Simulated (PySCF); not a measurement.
The aim was a calculation of H4Sn, charge -1, doublet, at the geometry of the source list (a state made from the parent by changing its charge; the spin is typed, not shown lowest) (core potentials on Sn) (in this run its highest filled SCF level lies above zero, so its values depend strongly on the basis, on diffuse functions most of all) with BHANDHLYP/def2-TZVP (PySCF).

PySCF was given this input:
```python
from pyscf import gto, scf, dft

mol = gto.M(
    atom='''
Sn   -0.00010000    0.00460000    0.00260000
H    -1.08130000    1.12440000   -0.48170000
H     0.21080000   -1.08980000   -1.19170000
H    -0.56260000   -0.76790000    1.33380000
H     1.43330000    0.72860000    0.33700000
''',
    basis='def2-tzvp',
    ecp={'Sn': 'def2-tzvp'},
    charge=-1,
    spin=1,
    verbose=4,
)

mf = dft.UKS(mol)
mf.xc = '0.5*HF + B88, LYP'
mf.kernel()
```

What the program printed (banner, timings and long lists left out):

```
cycle= 8 E= -225.989152465184  delta_E= -3.49e-05  |g|= 0.00171  |ddm|= 0.0778
cycle= 9 E= -225.989192151962  delta_E= -3.97e-05  |g|= 0.00178  |ddm|= 0.102
cycle= 10 E= -225.989215140391  delta_E= -2.3e-05  |g|= 0.00167  |ddm|= 0.0629
cycle= 11 E= -225.989311197483  delta_E= -9.61e-05  |g|= 0.00153  |ddm|= 0.288
cycle= 12 E= -225.989379117841  delta_E= -6.79e-05  |g|= 0.00139  |ddm|= 0.228
cycle= 13 E= -225.989397513188  delta_E= -1.84e-05  |g|= 0.00148  |ddm|= 0.0649
cycle= 14 E= -225.989430851175  delta_E= -3.33e-05  |g|= 0.00147  |ddm|= 0.117
cycle= 15 E= -225.989470132222  delta_E= -3.93e-05  |g|= 0.00145  |ddm|= 0.141
cycle= 16 E= -225.989449006085  delta_E= 2.11e-05  |g|= 0.00146  |ddm|= 0.0776
cycle= 17 E= -225.989421026221  delta_E= 2.8e-05  |g|= 0.00136  |ddm|= 0.112
cycle= 18 E= -225.989333518721  delta_E= 8.75e-05  |g|= 0.00152  |ddm|= 0.316
cycle= 19 E= -225.989367664812  delta_E= -3.41e-05  |g|= 0.00136  |ddm|= 0.127
cycle= 20 E= -225.989366877253  delta_E= 7.88e-07  |g|= 0.00132  |ddm|= 0.0342
cycle= 21 E= -225.98941135264  delta_E= -4.45e-05  |g|= 0.00133  |ddm|= 0.163
cycle= 22 E= -225.989380809226  delta_E= 3.05e-05  |g|= 0.00133  |ddm|= 0.113
cycle= 23 E= -225.989339194794  delta_E= 4.16e-05  |g|= 0.00134  |ddm|= 0.159
cycle= 24 E= -225.989279615043  delta_E= 5.96e-05  |g|= 0.00133  |ddm|= 0.219
cycle= 25 E= -225.98861348829  delta_E= 0.000666  |g|= 0.0117  |ddm|= 1.84
cycle= 26 E= -225.988778268256  delta_E= -0.000165  |g|= 0.00844  |ddm|= 0.326
cycle= 27 E= -225.988683570141  delta_E= 9.47e-05  |g|= 0.0104  |ddm|= 0.198
cycle= 28 E= -225.988763705691  delta_E= -8.01e-05  |g|= 0.00854  |ddm|= 0.161
cycle= 29 E= -225.98897378882  delta_E= -0.00021  |g|= 0.00445  |ddm|= 0.541
cycle= 30 E= -225.989169558818  delta_E= -0.000196  |g|= 0.00199  |ddm|= 0.652
cycle= 31 E= -225.989325226661  delta_E= -0.000156  |g|= 0.0015  |ddm|= 0.574
cycle= 32 E= -225.989051605106  delta_E= 0.000274  |g|= 0.00302  |ddm|= 0.987
cycle= 33 E= -225.989098885877  delta_E= -4.73e-05  |g|= 0.00292  |ddm|= 0.178
cycle= 34 E= -225.989130578485  delta_E= -3.17e-05  |g|= 0.00265  |ddm|= 0.112
cycle= 35 E= -225.989229853801  delta_E= -9.93e-05  |g|= 0.00177  |ddm|= 0.35
cycle= 36 E= -225.989230743459  delta_E= -8.9e-07  |g|= 0.00174  |ddm|= 0.00302
cycle= 37 E= -225.989236483626  delta_E= -5.74e-06  |g|= 0.00172  |ddm|= 0.0208
cycle= 38 E= -225.989229435583  delta_E= 7.05e-06  |g|= 0.00186  |ddm|= 0.024
cycle= 39 E= -225.989467755615  delta_E= -0.000238  |g|= 0.00185  |ddm|= 0.887
cycle= 40 E= -225.98945911825  delta_E= 8.64e-06  |g|= 0.00179  |ddm|= 0.0365
cycle= 41 E= -225.989358655776  delta_E= 0.0001  |g|= 0.00198  |ddm|= 0.366
cycle= 42 E= -225.989515841598  delta_E= -0.000157  |g|= 0.00133  |ddm|= 0.563
cycle= 43 E= -225.989717630155  delta_E= -0.000202  |g|= 0.00238  |ddm|= 0.851
cycle= 44 E= -225.989198094163  delta_E= 0.00052  |g|= 0.00341  |ddm|= 1.98
cycle= 45 E= -225.989132232546  delta_E= 6.59e-05  |g|= 0.0029  |ddm|= 0.265
cycle= 46 E= -225.9889574531  delta_E= 0.000175  |g|= 0.00144  |ddm|= 0.698
cycle= 47 E= -225.989059118641  delta_E= -0.000102  |g|= 0.00178  |ddm|=  0.4
cycle= 48 E= -225.989340765937  delta_E= -0.000282  |g|= 0.00359  |ddm|= 1.11
cycle= 49 E= -225.989562884684  delta_E= -0.000222  |g|= 0.00584  |ddm|= 0.905
cycle= 50 E= -225.989520016847  delta_E= 4.29e-05  |g|= 0.00669  |ddm|= 0.115
SCF not converged.
SCF energy = -225.989520016847 after 50 cycles  <S^2> = 0.76139337  2S+1 = 2.0113611
```

**Question.** Find the mistake and give the fix.

**Answer.** The exchange weights add up to more than one. The run doesn't converge: `SCF not converged.`. Mend: '0.5*HF + 0.5*B88, LYP'.
```diff
 mf = dft.UKS(mol)
-mf.xc = '0.5*HF + B88, LYP'
+mf.xc = 'bhandhlyp'
 mf.kernel()
```
The mended run converges to -216.50027 Eh.
